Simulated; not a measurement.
The numbers below are computed, except where a source is named.
Og, 118 electrons, occupied as [Rn] 5f14 6d10 7s1 7p6 7d1 (a chosen configuration; the ground configuration is not known).

Level of theory: scalar-relativistic Kohn-Sham, PBE, spin-unpolarised, spherical densities, point nucleus (a radial shooting solver on a logarithmic mesh with Libxc functionals).

Energy parts (eV):
| part | energy |
|---|---|
| total | -1482799.39 |
| kinetic | 2154798.36 |
| electron-nucleus | -4129020.79 |
| Hartree | 512136.55 |
| exchange-correlation | -20713.51 |

Orbitals (lengths in bohr, moments of r in powers of bohr):
\begin{tabular}{lrrr}
orbital & occ. & eigenvalue (eV) & <1/r> \\ \hline
1s & 2 & -226072.3 & 229.9 \\
2s & 2 & -47427.61 & 53.72 \\
2p & 6 & -33526.63 & 33.77 \\
3s & 2 & -12876.52 & 18.52 \\
3p & 6 & -9209.085 & 13.25 \\
3d & 10 & -7342.772 & 11.78 \\
4s & 2 & -3797.758 & 7.967 \\
4p & 6 & -2619.774 & 6.066 \\
4d & 10 & -1911.768 & 5.388 \\
4f & 14 & -1284.869 & 5.006 \\
5s & 2 & -1057.458 & 3.771 \\
5p & 6 & -661.5475 & 2.937 \\
5d & 10 & -398.0195 & 2.518 \\
6s & 2 & -233.1807 & 1.769 \\
5f & 14 & -161.2692 & 2.112 \\
6p & 6 & -118.3629 & 1.332 \\
6d & 10 & -42.2346 & 1.006 \\
7s & 1 & -34.1467 & 0.7497 \\
7p & 6 & -11.2143 & 0.4983 \\
7d & 1 & -0.6360 & 0.1837 \\
\end{tabular}

The highest occupied level is 7d at -0.636 eV. The density falls to 0.001 e/bohr^3 at r = 4.83 bohr. Summed over all electrons, <r^2> = 152.2 bohr^2, which gives a Langevin (diamagnetic) susceptibility term of -121 x 10^-6 cm^3/mol.

Cost: the calculation behind this needed 0.26 s on one thread (processor not recorded).
